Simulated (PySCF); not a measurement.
## Rn⁺: ionisation energy

Rn⁺ [Xe] 4f14 5d10 6s2 6p5 (2P) → Rn²⁺ [Xe] 4f14 5d10 6s2 6p4 (3P), as a difference of total energies. All numbers are calculated (PySCF 2.14, the spin-free X2C one-electron Hamiltonian (Gaussian nucleus), in ANO-RCC-VTZP (8s7p5d3f2g, 93 functions)). Correlated levels: valence: [Xe] 4f14 5d10 frozen. The calculations carry no spin-orbit coupling.

```
           method  ionisation energy (eV)
              UHF                  18.857
    MP2 (valence)                  19.614
SCS-MP2 (valence)                  19.629
   CCSD (valence)                  19.672
CCSD(T) (valence)                  19.702
```

**Question.** How much does correlation contribute at CCSD(T) (valence)?

**Answer.** 19.702 − (18.857) = 0.845 eV, measured against UHF.

Spin-orbit coupling is strong in these open shells (close to jj coupling). The scalar numbers leave it out and a first-order estimate fails, so it can dominate the gap to the real levels.

Errors of the correlated levels include the incompleteness of this basis and the frozen core.

For comparison: 18.99 ± 0.06 eV (theoretical estimate listed by NIST; NIST Atomic Spectra Database, ionization energies).
